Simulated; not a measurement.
Neutral dubnium, 105 electrons, occupied as [Rn] 5f14 6d2 7s2 7p1 (not the ground configuration).

Calculated with a radial shooting solver on a logarithmic mesh with Libxc functionals: scalar-relativistic Kohn-Sham, PBEsol, spin-unpolarised, spherical densities, finite nucleus; Fermi nuclear charge, rms radius 5.96 fm (estimated from 0.836 A^(1/3) + 0.57 fm).

Energy parts (eV):
part                       energy
total                 -1073196.16
kinetic                1350544.38
electron-nucleus      -2797738.70
Hartree                 390171.83
exchange-correlation    -16173.67

Orbitals (lengths in bohr, moments of r in powers of bohr; <r^-3> diverges for s and p1/2; r(90%) holds 90 % of the orbital's charge):
| orbital | occ. | eigenvalue (eV) | r(90%) | <r^-3> |
|---|---|---|---|---|
| 1s | 2 | -161581.7 | 0.0208 | - |
| 2s | 2 | -31892.64 | 0.0730 | - |
| 2p | 6 | -25002.75 | 0.0743 | 85330 |
| 3s | 2 | -8384.805 | 0.177 | - |
| 3p | 6 | -6526.261 | 0.192 | 21830 |
| 3d | 10 | -5236.340 | 0.181 | 2102 |
| 4s | 2 | -2300.867 | 0.368 | - |
| 4p | 6 | -1697.457 | 0.409 | 6145 |
| 4d | 10 | -1205.953 | 0.431 | 552.5 |
| 4f | 14 | -725.1830 | 0.428 | 128.8 |
| 5s | 2 | -553.8222 | 0.725 | - |
| 5p | 6 | -356.9853 | 0.836 | 1659 |
| 5d | 10 | -184.2409 | 0.977 | 127.5 |
| 5f | 14 | -26.5875 | 1.40 | 18.05 |
| 6s | 2 | -86.9931 | 1.57 | - |
| 6p | 6 | -39.9456 | 2.03 | 268.2 |
| 6d | 2 | -5.1202 | 3.72 | 8.386 |
| 7s | 2 | -8.0472 | 4.39 | - |
| 7p | 1 | -2.1080 | 7.10 | 17.26 |

The highest occupied level is 7p at -2.108 eV. Summed over all electrons, <r^2> = 100.1 bohr^2, which gives a Langevin (diamagnetic) susceptibility term of -79.3 x 10^-6 cm^3/mol. The density falls to 0.001 e/bohr^3 at r = 5.15 bohr. The electron density at the nucleus is 2.133e+07 e/bohr^3 (large components only).

Time and hardware: the run behind this took 0.26 s of wall time on one thread (processor not recorded).
